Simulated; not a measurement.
Numerical settings for the actinium ion Ac3+, [Rn]. Method: Dirac Kohn-Sham, BLYP, spin-unpolarised, spherical densities, point nucleus; computed with a radial shooting solver on a logarithmic mesh with Libxc functionals. The defaults (mesh step 0.008 in ln r, mesh end at 40 bohr or more with all orbitals vanishing there, Anderson mixing 0.5 over 9 steps, residual threshold near 1e-9 with the energy settled to 1e-9 hartree or 1e-11 of itself, here a cap of 61 iterations) give E = -25786.060 hartree and 6p3/2 at -39.112 eV in 15 iterations. Run on one thread of a shared host, so times are rough (Arm Neoverse V2): 0.18 s of CPU time, 0.18 s wall, 15 iterations on 2546 mesh points. Changes against that run (0 stands for a change within the tolerance of the run):

setting	iterations	converged	E (mhartree)	e(6p3/2) (meV)	CPU (s)
mesh step in ln r 0.2	4	no	diverged	-	0.01
mesh step in ln r 0.02	15	yes	+0.00174	0	0.08
mesh step in ln r 0.003	15	yes	0	0	0.45
mesh end (bohr) 12	15	yes	0	0	0.17
mesh end (bohr) 1	61	level above zero	+3.07e+05	+9.26e+05	1.1
residual threshold 0.1	9	yes	0	-1.39	0.13
residual threshold 1e-16	61	no	0	0	0.37
mixing 0.2	18	yes	0	0	0.21
linear mixing, mixing 1	61	no	+2.19e+03	-6.79e+03	1.1
linear mixing, mixing 0.5	30	yes	0	0	0.29
mixing history 3	15	yes	0	0	0.17
iteration cap 3	3	no	+64.9	-876	0.06

Settled on a wrong energy, with an occupied level pushed above zero by the early mesh end: mesh end (bohr) 1 (+307 hartree). Apart from these: no run marked as converged misses the energy by more than 1 mhartree. A mesh that ends early acts as a hard wall.
